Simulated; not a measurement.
Hf9+, 63 electrons, occupied as [Kr] 4d10 4f14 5s2 5p1 (not the ground configuration).

All-electron calculation, Dirac Kohn-Sham, OLYP, spin-unpolarised, spherical densities, finite nucleus; open shells fill j = l - 1/2 first; Fermi nuclear charge, rms radius 5.347 fm. Program: a radial shooting solver on a logarithmic mesh with Libxc functionals.

Energy parts (eV):
total: -410258.93
kinetic: 458768.40
electron-nucleus: -1012643.81
Hartree: 152073.04
exchange-correlation: -8456.55

Orbitals (lengths in bohr, moments of r in powers of bohr):
| orbital | occ. | eigenvalue (eV) | <r> |
|---|---|---|---|
| 1s1/2 | 2 | -65318.74 | 0.01899 |
| 2s1/2 | 2 | -11288.48 | 0.07977 |
| 2p1/2 | 2 | -10791.17 | 0.06611 |
| 2p3/2 | 4 | -9599.313 | 0.07383 |
| 3s1/2 | 2 | -2680.157 | 0.2081 |
| 3p1/2 | 2 | -2459.150 | 0.1980 |
| 3p3/2 | 4 | -2203.487 | 0.2124 |
| 3d3/2 | 4 | -1829.055 | 0.1861 |
| 3d5/2 | 6 | -1773.172 | 0.1906 |
| 4s1/2 | 2 | -651.4768 | 0.4683 |
| 4p1/2 | 2 | -560.8032 | 0.4746 |
| 4p3/2 | 4 | -502.3633 | 0.5074 |
| 4d3/2 | 4 | -353.0878 | 0.5274 |
| 4d5/2 | 6 | -342.3514 | 0.5387 |
| 5s1/2 | 2 | -198.4439 | 1.061 |
| 5p1/2 | 1 | -169.6602 | 1.136 |
| 5p3/2 | 0 | -159.0941 | 1.205 |
| 4f5/2 | 6 | -156.4875 | 0.6262 |
| 4f7/2 | 8 | -154.6252 | 0.6341 |
| 5d3/2 | 0 | -116.7316 | 1.428 |
| 5d5/2 | 0 | -115.1713 | 1.450 |
| 6s1/2 | 0 | -96.9626 | 2.056 |
| 6p1/2 | 0 | -86.4403 | 2.190 |
| 6p3/2 | 0 | -82.9626 | 2.267 |
| 5f5/2 | 0 | -73.7424 | 1.991 |
| 5f7/2 | 0 | -73.4978 | 1.999 |

The highest occupied level is 4f7/2 at -154.63 eV. The configuration is held as typed, so some empty levels lie below it. Summed over all electrons, <r^2> = 17.17 bohr^2, which gives a Langevin (diamagnetic) susceptibility term of -13.6 x 10^-6 cm^3/mol. The density falls to 0.001 e/bohr^3 at r = 2.32 bohr.

Timing: the run behind this took 0.17 s on one thread (processor not recorded).
